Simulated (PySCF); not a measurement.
NICS in rings of unrelated molecules.

NICS = −σ at a ghost point: NICS(0) at the centroid of the ring atoms, NICS(1) 1 Å to either side along the normal of their mean plane, zz for the tensor component along that normal. Level: GIAO PBE0/pcSseg-1 (PySCF, non-relativistic, gas phase) on the GFN2-xTB geometries, one conformer each. Atom numbers follow the mapped SMILES.

Problem. Order these rings by mean NICS(1)zz, lowest (most negative) first (ppm).
A. ring C4–C5–C6–C7–C8–N9 in `[CH3:1][CH2:2][CH2:3][c:4]1[cH:5][cH:6][cH:7][cH:8][n:9]1`
B. ring C3–C4–C5–C6–C7 in `[CH2:1]=[CH:2][C@@H:3]1[CH2:4][CH2:5][CH2:6][C@H:7]1[C:8]#[N:9]`
C. ring C5–C6–C7 in `[CH2:1]=[CH:2][Si@H:3]([NH2:4])[CH:5]1[CH:6]=[CH:7]1`
D. ring P4–C6–C7–C8 in `[CH3:1][S:2][CH2:3][P:4]1(=[O:5])[CH2:6][CH2:7][CH2:8]1`
E. ring C4–C5–C6 in `[O:1]=[CH:2][NH:3][C@@H:4]1[CH2:5][C@@H:6]1[S:7](=[O:8])(=[O:9])[O-:10]` (charge -1)
F. ring C4–C5–C6–C7–C8–C9 in `[CH3:1][N:2]([CH3:3])[c:4]1[cH:5][cH:6][cH:7][cH:8][cH:9]1`
G. ring C7–C8–O9 in `[CH:1]#[C:2][C@@H:3]1[C@@H:4]([CH3:5])[C@H:6]1[C@H:7]1[CH2:8][O:9]1`

Solution. A (-28.0), F (-26.5), E (-22.2), G (-21.0), C (-14.6), B (-3.5), D (-0.1).

| SMILES | ring | NICS(0) | NICS(1) | NICS(1)zz | HOMA | rms pucker (Å) | ring atoms with four or more neighbours |
| --- | --- | --- | --- | --- | --- | --- | --- |
| CCCc1ccccn1 | 6-membered ring with N; formal bonds all aromatic | -7.1 | -11.0 | -28.0 | 0.99 | 0.00 | 0 |
| CN(C)c1ccccc1 | 6-membered carbocycle; formal bonds all aromatic | -8.7 | -10.8 | -26.5 | 0.98 | 0.00 | 0 |
| O=CN[C@@H]1C[C@@H]1S(=O)(=O)[O-] | 3-membered carbocycle; formal bonds all single | -38.7 | -8.4 | -22.2 | – | 0.00 | 3 |
| C#C[C@@H]1[C@@H](C)[C@H]1[C@H]1CO1 | 3-membered ring with O; formal bonds all single | -46.7 | -6.0 | -21.0 | – | 0.00 | 2 |
| C=C[Si@H](N)C1C=C1 | 3-membered carbocycle; formal bonds 1 double, 2 single | -28.7 | -5.7 | -14.6 | – | 0.00 | 1 |
| C=C[C@@H]1CCC[C@H]1C#N | 5-membered carbocycle; formal bonds all single | -5.6 | -4.0 | -3.5 | – | 0.18 | 5 |
| CSCP1(=O)CCC1 | 4-membered ring with P; formal bonds all single | -3.6 | -2.7 | -0.1 | – | 0.11 | 4 |

NICS(0) gives another order. The isotropic NICS(1) gives the same order. HOMA uses Krygowski's 1993 parameters; it is left out where a ring has a four-coordinate atom, a triple bond, no multiple bond or a kind of bond without parameters. NICS(1) and NICS(1)zz are means over the two faces.

Timing: 7 timed runs behind this (PBE0/pcSseg-1 NMR shielding; inputs of 16 to 20 atoms) took 28 s to 2 min of wall time each (median 46 s), on one thread of Intel Xeon at 2.5 GHz (where recorded). Some machines were shared, so the times are rough.
